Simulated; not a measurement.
Stepwise reaction of `[Br][Zn][Br]` with hydrogen, as a gas-phase model of exchange steps in deposition or etching. ΔE in kJ/mol.

Gas-phase electronic energies from the program, PBE0-D4/def2-TZVP geometries. CCSD(T)/CBS is the MP2 limit (def2-TZVPP, def2-QZVPP) plus CCSD(T) − MP2 in def2-TZVPP, frozen cores. This one scheme is used for every species. Functionals use def2-TZVPP. B3LYP here is the variant with VWN-RPA as its local correlation; programs differ in this. For Br outer-core shells are correlated without core-valence functions, which leaves a few kJ/mol of doubt a bond. Scalar relativity is left out up to krypton.

```csv
step,reaction,PBE-D4,B3LYP-D4,ωB97M-V,CCSD(T)/CBS
2,`[ZnH][Br]` + H₂ → `[ZnH2]` + HBr,134.5,137.6,138.8,147.8
```

Question: Give the row of step 1, `[Br][Zn][Br]` + H₂ → `[ZnH][Br]` + HBr. (An estimate is asked.)

Answer: Computed: 
| step | reaction | PBE-D4 | B3LYP-D4 | ωB97M-V | CCSD(T)/CBS |
| --- | --- | --- | --- | --- | --- |
| 1 | `[Br][Zn][Br]` + H₂ → `[ZnH][Br]` + HBr | 108.4 | 113.4 | 113.6 | 127.5 |

Question: By hand: ΔE of the 2 steps together at CCSD(T)/CBS.

Answer: (127.5) + (147.8) = 275.3 kJ/mol, or 137.7 kJ/mol a step.

In ΔE each step is higher than the one before. All are uphill at CCSD(T)/CBS. PBE-D4 differs from CCSD(T)/CBS by -19.1 to -13.3 kJ/mol a step. Isolated molecules leave out the surface, adducts and barriers. Largest T1 diagnostic: 0.016.

Wall-clock times of runs on species here (2 to 3 atoms): CCSD(T)/def2-TZVPP single point (2 runs), 0.1 to 0.89 s each; B3LYP-D4/def2-TZVPP single point (5 runs), 0.1 to 4.5 s each; wB97M-V/def2-TZVPP single point (5 runs), 0.15 to 10 s each; PBE0-D4/def2-TZVP vibrational analysis (4 runs), 0.15 to 22 s each. They ran on 2 threads of AMD EPYC 7R13 (where recorded). Some hosts were shared with other jobs. The program was a development build.
